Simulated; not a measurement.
A set of 12 reactions (redistribution), with CCSD(T)/CBS values in kJ/mol:

```
                                                                                   reaction      ΔE
`[Cl][Zr]([Cl])([Cl])[Cl]` + `C[Si]1(F)BN1` → `[CH3][Zr]([Cl])([Cl])[Cl]` + `F[Si]1(Cl)BN1`   103.0
  `[CH3][In]([SiH3])[Cl]` + `[OH][GeH2][SeH]` → `[CH3][In]([Cl])[SeH]` + `[OH][GeH2][SiH3]`   -27.7
          `B[SiH2][SiH](N)F` + `N[SiH2]C[SiH2]Cl` → `N[SiH2]C[SiH](N)F` + `B[SiH2][SiH2]Cl`   -10.5
                              `F[SiH]([AlH2])S` + `CC[Si]F` → `F[SiH](F)[AlH2]` + `CC[Si]S`   -18.4
            `[OH][AlH][CH]=S` + `N=[CH][AlH][NH2]` → `[NH2][AlH][CH]=S` + `N=[CH][AlH][OH]`    -0.2
                          `O[SiH2]C[Si](O)(Cl)Cl` + `OBS` → `O[Si](O)(Cl)Cl` + `O[SiH2]CBS`    23.5
                              `[BH2][GaH][F]` + `O=C(O)[SeH]` → `[F][GaH][SeH]` + `BC(=O)O`  -150.0
            `[GaH2][SeH]` + `[OH][SnH]([F])[CH2]Cl` → `Cl[CH2][GaH][SeH]` + `[OH][SnH2][F]`    -4.9
      `[AlH]1[SiH2][S]1` + `[OH][SnH]([Br])[Br]` → `[Br][Al]1[SiH2][S]1` + `[OH][SnH2][Br]`   -45.9
              `OC[SiH](S)Cl` + `[CH3][SnH2][SiH2]O` → `OC[SiH](O)S` + `[CH3][SnH2][SiH2]Cl`   -15.4
                      `[NH2][Y]([NH2])[Cl]` + `CC[Si]Cl` → `[NH2][Y]([Cl])[Cl]` + `CC[Si]N`  -115.2
                       `[SiH3][SnH3]` + `N[SiH](Cl)CCl` → `[SiH3][SnH2][Cl]` + `N[SiH2]CCl`    19.0
```

Gas-phase electronic energies from the program, PBE0-D4/def2-TZVP geometries. CCSD(T)/CBS adds triple-zeta CCSD(T) − MP2 to the extrapolated MP2 energy (def2 sets, frozen cores). This one scheme is used for every species. Functionals use def2-TZVPP. B3LYP here is the variant with VWN-RPA as its local correlation; programs differ in this. Elements past krypton have def2 core potentials. For Br, Ga, Ge, In, Se, Sn, Y, Zr outer-core shells are correlated without core-valence functions, which leaves a few kJ/mol of doubt a bond. Scalar relativity is left out up to krypton. Each species was taken in one conformer, which may not be the lowest. Close contacts that the SMILES don't draw, and that count in the energies: Cl···B 2.28 Å in `B[SiH2][SiH2]Cl`; S···Al 2.53 Å in `F[SiH]([AlH2])S`.

(1) Give the mean, mean absolute and largest difference (level minus CCSD(T)/CBS, kJ/mol) for: PBE-D4, r2SCAN-D4, PBE0-D4, B3LYP-D4, ωB97M-V, r2SCAN, PBE0, B3LYP, SCS-MP2/def2-TZVPP, CCSD/def2-TZVPP, CCSD(T)/def2-TZVPP, HF/def2-QZVPP, MP2/def2-QZVPP, CCSD/CBS(def2). (An estimate is asked.)

The largest T1 diagnostic in the set is 0.019, for `BC(=O)O` (customary mark 0.02).

CCSD(T)/CBS is a level of theory with its own doubt, and the functionals carry their triple-zeta basis error, so these figures describe this set and don't rank the functionals.

Answers

(1) Computed: 
```json
{"level": "PBE-D4", "mean": "3.2", "mean absolute": "5.7", "largest": "13.3"}
{"level": "r2SCAN-D4", "mean": "1.0", "mean absolute": "3.0", "largest": "9.6"}
{"level": "PBE0-D4", "mean": "1.4", "mean absolute": "3.6", "largest": "-9.1"}
{"level": "B3LYP-D4", "mean": "1.6", "mean absolute": "2.0", "largest": "4.6"}
{"level": "ωB97M-V", "mean": "1.9", "mean absolute": "3.4", "largest": "11.9"}
{"level": "r2SCAN", "mean": "0.9", "mean absolute": "2.8", "largest": "9.5"}
{"level": "PBE0", "mean": "1.1", "mean absolute": "2.8", "largest": "6.7"}
{"level": "B3LYP", "mean": "1.1", "mean absolute": "2.7", "largest": "9.7"}
{"level": "SCS-MP2/def2-TZVPP", "mean": "0.0", "mean absolute": "2.4", "largest": "-7.6"}
{"level": "CCSD/def2-TZVPP", "mean": "-0.4", "mean absolute": "2.8", "largest": "-9.1"}
{"level": "CCSD(T)/def2-TZVPP", "mean": "0.2", "mean absolute": "2.3", "largest": "-8.6"}
{"level": "HF/def2-QZVPP", "mean": "-3.1", "mean absolute": "10.7", "largest": "39.1"}
{"level": "MP2/def2-QZVPP", "mean": "0.1", "mean absolute": "1.6", "largest": "-4.2"}
{"level": "CCSD/CBS(def2)", "mean": "-0.5", "mean absolute": "1.8", "largest": "6.6"}
```

Wall times of runs on species here (5 to 15 atoms): PBE-D4/def2-TZVPP single point (48 runs), 0.85 to 6.6 s each on 2 to 4 threads, plus one NVIDIA H100 GPU for 2 of the runs; r2SCAN-D4/def2-TZVPP single point (48 runs), 1.4 to 10 s each on 2 to 4 threads, plus one NVIDIA H100 GPU for 2 of the runs; B97M-V/def2-TZVPP single point (38 runs), 2.1 to 18 s each on 2 to 4 threads; MP2/def2-QZVPP single point (46 runs), 4.2 to 46 s each on 2 to 4 threads, plus one NVIDIA H100 GPU for 2 of the runs; PBE0-D4/def2-TZVP relaxation (48 runs), 6 s to 4.6 min each on 2 to 4 threads, plus one NVIDIA H100 GPU for 2 of the runs; PBE0-D4/def2-TZVP vibrational analysis (38 runs), 20 s to 6.8 min each on 2 to 4 threads. They ran on various AMD EPYC, Arm Neoverse and Intel Xeon processors (where recorded). Some hosts and some GPUs were shared, so the times are rough. The program was a development build.
